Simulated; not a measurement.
Results of a calculation; reference values are marked as such.
Species: As V. Configuration: [Ne] 3s2 3p5 3d10 4s1 4d1 (not the ground configuration).

Code: a radial shooting solver on a logarithmic mesh with Libxc functionals. Model: Dirac Kohn-Sham, BLYP, spin-unpolarised, spherical densities, finite nucleus; open shells fill j = l - 1/2 first; Fermi nuclear charge, rms radius 4.0968 fm.

Energy parts (eV):
| part | energy |
|---|---|
| total | -61267.719 |
| kinetic | 62658.735 |
| electron-nucleus | -146008.226 |
| Hartree | 24308.642 |
| exchange-correlation | -2226.870 |

Orbitals (lengths in bohr, moments of r in powers of bohr; r(max) is where P^2 peaks):
| orbital | occ. | eigenvalue (eV) | <1/r> | r(max) | small-component weight |
|---|---|---|---|---|---|
| 1s1/2 | 2 | -11793.93 | 33.47 | 0.02973 | 1.43e-02 |
| 2s1/2 | 2 | -1556.719 | 7.420 | 0.1701 | 2.79e-03 |
| 2p1/2 | 2 | -1399.226 | 7.386 | 0.1341 | 2.78e-03 |
| 2p3/2 | 4 | -1362.551 | 7.171 | 0.1371 | 2.72e-03 |
| 3s1/2 | 2 | -256.6667 | 2.417 | 0.5198 | 6.61e-04 |
| 3p1/2 | 2 | -203.3990 | 2.300 | 0.5124 | 6.13e-04 |
| 3p3/2 | 3 | -198.2252 | 2.250 | 0.5208 | 5.98e-04 |
| 3d3/2 | 4 | -106.5096 | 1.986 | 0.4680 | 4.84e-04 |
| 3d5/2 | 6 | -105.7230 | 1.973 | 0.4706 | 4.80e-04 |
| 4s1/2 | 1 | -63.1571 | 0.8346 | 1.440 | 1.29e-04 |
| 4d3/2 | 1 | -31.1004 | 0.5575 | 2.076 | 6.86e-05 |
| 4d5/2 | 0 | -31.0243 | 0.5560 | 2.083 | 6.84e-05 |

The highest occupied level is 4d3/2 at -31.100 eV. The electron density at the nucleus is 3.558e+04 e/bohr^3. Summed over all electrons, <r^2> = 17.60 bohr^2, which gives a Langevin (diamagnetic) susceptibility term of -13.9 x 10^-6 cm^3/mol.

Run on one thread of a shared host, so times are rough (Arm Neoverse V2): 0.11 s of CPU time, 0.11 s wall, 17 iterations on 2189 mesh points.
